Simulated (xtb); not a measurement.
CHOS (SMILES [OH+]=C=S), charge +1, singlet, at a GFN2-xTB geometry; GFN2-xTB with ALPB(water) run with xtb 6.7.1.

This input is right and runs as meant.

Input for xtb:
```
$ xtb mol.xyz --gfn 2 --chrg 1 --uhf 0 --alpb water --json

# file mol.xyz
4

O     -0.05168487     0.00758199    -1.62217986
C      0.02888989    -0.02120432    -0.40228227
S     -0.02233192     0.02665716     1.10304489
H      0.59745029    -0.35994452    -2.25758581
```

It converges to -9.54753 Eh.

Edit:
```diff
-C      0.02888989    -0.02120432    -0.40228227
+C     0.02888989   -0.02120432
```

What does the program do after this edit?

The z coordinate of atom 2 was lost. The program stops before any SCF cycle: `-1- Error: Could not parse coordinates from xyz file`.

Edit:
```diff
-$ xtb mol.xyz --gfn 2 --chrg 1 --uhf 0 --alpb water --json
+$ xtb mol.xyz --gfn 2 --chrg 1 --uhf 1 --alpb water --json
```

Predict the outcome of the edited job.

--uhf was given the multiplicity, not the number of unpaired electrons. The program accepts it and gives the same energy as the correct input, -9.54753 Eh, so here the slip does no harm.

Edit:
```diff
-H      0.59745029    -0.35994452    -2.25758581
+H     0.14305568   -0.10267596   -1.81280164
```

What happens when this is run?

Atom 4 was placed far too close to atom 1. The run ends without an error, but with the wrong result: -4.93956 Eh against -9.54753 Eh for the correct input (4.61 Eh). Signs: gap 4.43 eV in place of 4.05 eV; gradient norm 27.949 Eh/bohr in place of 0.043 Eh/bohr.

Edit:
```diff
-$ xtb mol.xyz --gfn 2 --chrg 1 --uhf 0 --alpb water --json
+$ xtb mol.xyz --gfn 2 --chrg 1 --uhf 0 --alpb hexanne --json
```

Predict the outcome of the edited job.

The solvent name is misspelt. The program stops before any SCF cycle: `-1- solv_model_loadInternalParam: solvent: 'hexanne' is not parametrized`.
